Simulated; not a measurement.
The numbers below are computed, except where a source is named.
Ra3+, configuration [Hg] 6p5. Code: a radial shooting solver on a logarithmic mesh with Libxc functionals. Model: non-relativistic Kohn-Sham, TPSS, spin-polarised, spherical densities, point nucleus; open shells are filled with parallel spins first (spin-orbit coupling, left out, can overturn this in heavy ions); meta-GGA in the generalised Kohn-Sham scheme; relativity is left out, which matters for an element this heavy.

Normalised radial functions P(r) = r R(r), r in bohr:

```
   r/bohr * 5d up, o 6s down, + 6p down (the largest magnitude, 1.16, reaches the edge; | marks zero, & curves that meet)
 0.001029                             &o
 0.001198                             &o
 0.001383                             &o
  0.00161                             &o
 0.001859                             &o
 0.002165                             &o
   0.0025                             &o
  0.00291                             &o
 0.003361                             & o
 0.003913                             & o
 0.004519                             & o
 0.005261                             & o
 0.006075                             & o
 0.007073                             *+o
 0.008168                             *+o
 0.009509                             *+o
  0.01098                             *+o
  0.01278                             *+o
  0.01488                             * &
  0.01719                             |&+
  0.02001                             o*+
  0.02311                             o* +
   0.0269                            o| *+
  0.03107                           o | *+
  0.03617                          o  |  &
  0.04177                         o   |  +*
  0.04863                         o   |  +  *
  0.05616                         o   | +    *
  0.06538                           o |+      *
  0.07551                            &|         *
   0.0879                          +  |o        *
   0.1015                         +   |  o      *
   0.1182                        +    |    o   *
   0.1365                        +    |    o*
   0.1589                          +  | * o
   0.1835                          * +| o
   0.2136                     *     o | +
   0.2467                *       o    |    +
   0.2872              *       o      |      +
   0.3344               *      o      |     +
   0.3862                    *    o   |   +
   0.4496                           *+|o
   0.5192                        +    |      &
   0.6044                    +        |          o    *
    0.698                   +         |          o           *
   0.8126                     +       |       o                  *
   0.9385                         +   |o                         *
    1.093                      o      |  +                    *
    1.262               o             |         +        *
    1.469          o                  |             * +
    1.696        o                    |        *         +
    1.975          o                  |    *             +
    2.281             o               |  *             +
    2.655                  o          |*           +
    3.066                      o      *        +
     3.57                          o  *     +
    4.123                           o *  +
    4.799                            o*+
    5.543                             &
    6.453                             &
```

5d up: eigenvalue -100.12 eV, 2 radial nodes at r = 0.169, 0.464 bohr, <r> = 0.983 bohr, 90 % of the charge inside 1.44 bohr. 6s down: eigenvalue -49.991 eV, 5 radial nodes at r = 0.0218, 0.0809, 0.200, 0.436, 0.961 bohr, <r> = 1.84 bohr, 90 % of the charge inside 2.60 bohr. 6p down: eigenvalue -38.070 eV, 4 radial nodes at r = 0.0691, 0.192, 0.441, 1.02 bohr, <r> = 2.05 bohr, 90 % of the charge inside 2.92 bohr.

Timing: the calculation behind this needed 0.24 s on one thread (processor not recorded).
